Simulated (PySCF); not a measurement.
PySCF 2.14 output of an unrestricted TPSSh calculation on a single atom or ion in ANO-RCC-VTZP, with the spin-free X2C one-electron Hamiltonian (Gaussian nucleus):

```
SCF conv_tol = 1e-09
number electrons alpha = 51  beta = 43
    V. N. Staroverov, G. E. Scuseria, J. Tao, and J. P. Perdew.,  J. Chem. Phys. 119, 12129 (2003)
cycle= 1 E= -29577.5698169717  delta_E= -0.0179  |g|= 0.119  |ddm|= 0.248
cycle= 2 E= -29577.5666135567  delta_E= 0.0032  |g|= 0.169  |ddm|= 0.113
cycle= 3 E= -29577.5718123277  delta_E= -0.0052  |g|= 0.0206  |ddm|= 0.0892
cycle= 4 E= -29577.5719036903  delta_E= -9.14e-05  |g|= 0.000979  |ddm|= 0.00901
cycle= 5 E= -29577.5719045761  delta_E= -8.86e-07  |g|= 0.000494  |ddm|= 0.004
cycle= 6 E= -29577.5719047277  delta_E= -1.52e-07  |g|= 4.86e-05  |ddm|= 0.00137
cycle= 7 E= -29577.5719047382  delta_E= -1.05e-08  |g|= 3.35e-05  |ddm|= 0.000601
cycle= 8 E= -29577.5719047386  delta_E= -4.22e-10  |g|= 1.47e-06  |ddm|= 6.96e-05
converged SCF energy = -29577.5719047386  <S^2> = 20.001925  2S+1 = 9.0004277
```

The run itself started from symmetry-adapted Hartree-Fock orbitals and held the occupation by maximum overlap, on a logarithmic radial grid, so the iterations belong to that start.

**Question.** Which element, charge and spin multiplicity is this?

**Answer.** Pu (plutonium, neutral), multiplicity 9; the state was [Rn] 5f6 6d1 7s1, one real determinant (an excited configuration).

⟨L²⟩ = 18.28 against 30 for a pure H term, so this real determinant mixes terms. Spin-orbit coupling, absent here, splits the open shell strongly.
